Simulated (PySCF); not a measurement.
FeO3, SMILES [O]=[Fe](=[O])=[O], multiplicity 1. Heavy atoms are numbered as in [Fe:1](=[O:2])(=[O:3])=[O:4].

The structure is a stationary point at r2SCAN-D4/def2-SVP. The multiplicity is an assumed one; other spin states were not compared.

Calculation: PBE/def2-TZVPD in PySCF.

Atomic charges (e), one atom of each kind:

```tsv
atom	meta-Löwdin	IAO
Fe1	1.30	___
O2	-0.43	___
```

Question: Complete the blanks. (An estimate is asked for; the answer gives what the named calculation found.)

Answer: 
- Fe1, IAO: 1.31
- O2, IAO: -0.44
